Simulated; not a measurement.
Relaxations of different proposals for one formula. [PH4]+. Multiplicity 1 throughout.

Level of theory: frozen-core CCSD(T)/def2-TZVP, restricted.

```json
[
 {"": "A", "start": "trigonal monopyramidal", "first stationary point": "minimum", "final structure": "same bonds, tetrahedral", "point group": "Td", "ΔE (kcal/mol)": "0.0"},
 {"": "B", "start": "tetrahedral", "first stationary point": "minimum", "final structure": "same bonds, tetrahedral", "point group": "Td", "ΔE (kcal/mol)": "0.0"},
 {"": "C", "start": "seesaw", "first stationary point": "minimum", "final structure": "same bonds, tetrahedral", "point group": "Td", "ΔE (kcal/mol)": "0.0"},
 {"": "D", "start": "square pyramidal with the centre at the apex", "first stationary point": "saddle of order 2 (C4v; four-coordinate with largest angles of 87° and 87°; against the end: H–P 1.48 against 1.40 Å; sorted bond angles differing by up to 51°)", "final structure": "same bonds, tetrahedral", "point group": "Td", "ΔE (kcal/mol)": "0.0"},
 {"": "E", "start": "square planar", "first stationary point": "minimum", "final structure": "same bonds, tetrahedral", "point group": "Td", "ΔE (kcal/mol)": "0.0"}
]
```

A symmetric start tends to keep its symmetry and may stop on a saddle point; such points were followed down their imaginary modes. ΔE is the electronic energy of the final structure above the lowest one found. Bonds are judged by distance (1.2 times the sum of covalent radii, 1.32 for bridging hydrogen, 1.5 where pieces are held stiffly; atoms across a flat four-ring of two O, N, S or halogen bridges, and doubly bridged s-block atoms, are not joined). An optimiser finds the nearest stationary point, so a lower structure may exist.
E: The run left the plane of its flat start without a push: numerical noise or an electronic solution of lower symmetry broke it.
